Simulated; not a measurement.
Results at the PBE0-D4/def2-TZVP geometry: size of the dipole moment (B3LYP/def2-TZVPP) 1.88 D; LUMO energy (ωB97M-V/def2-TZVPP) 1.41 eV; HOMO–LUMO gap (B3LYP/def2-TZVPP) 6.25 eV.

Each molecule was computed in one conformer, which needn't be the lowest.

Task: Which molecule gave them?
A. `NC(N)O`
B. `CB(F)[SiH2]F`
C. `[SiH3]C[O][SbH2]`
D. `C[SiH](O)[SbH2]`

Result: D. The others give `[SiH3]C[O][SbH2]`: 1.54, 0.53, 5.52; `CB(F)[SiH2]F`: 0.98, 0.64, 6.25; `NC(N)O`: 2.09, 2.20, 7.32.

B3LYP here is the variant with VWN-RPA as its local correlation; programs differ in this.

Wall-clock times of runs on species here: PBE0-D4/def2-TZVP vibrational analysis (2 runs), 78 s to 2.3 min each. They ran on 2 to 4 threads of AMD EPYC 9B14 (where recorded). Some shared hosts; development build.
